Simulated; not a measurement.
Cl2+, configuration [Ne] 3s2 3p3.

Method: non-relativistic Kohn-Sham, PBE, spin-unpolarised, spherical densities, point nucleus; computed with a radial shooting solver on a logarithmic mesh with Libxc functionals.

Energy parts (hartree):
total: -458.51653
kinetic: 458.00689
electron-nucleus: -1076.59658
Hartree: 187.25025
exchange-correlation: -27.17709

Orbitals (lengths in bohr, moments of r in powers of bohr; r(90%) holds 90 % of the orbital's charge):
| orbital | occ. | eigenvalue (hartree) | r(90%) | <r^2> |
|---|---|---|---|---|
| 1s | 2 | -101.7649 | 0.163 | 0.01123 |
| 2s | 2 | -10.24760 | 0.697 | 0.2361 |
| 2p | 6 | -8.06780 | 0.675 | 0.2062 |
| 3s | 2 | -1.64343 | 2.16 | 2.405 |
| 3p | 3 | -1.16465 | 2.45 | 3.000 |

The highest occupied level is 3p at -31.692 eV. For comparison, the ionisation energy in NIST's Atomic Spectra Database is 39.8 eV (semi-empirical). In exact Kohn-Sham theory the highest level is minus the ionisation energy, but local and semilocal functionals leave it too shallow, through self-interaction and a potential that decays too fast; potentials with the right tail come closer. The electron density at the nucleus is 3229 e/bohr^3.

Beside tabulated values, note that spin-unpolarised runs miss the spin-polarisation part of the exchange energy of open shells.

Time and hardware: the calculation behind this needed 0.12 s of wall time on one thread (processor not recorded).
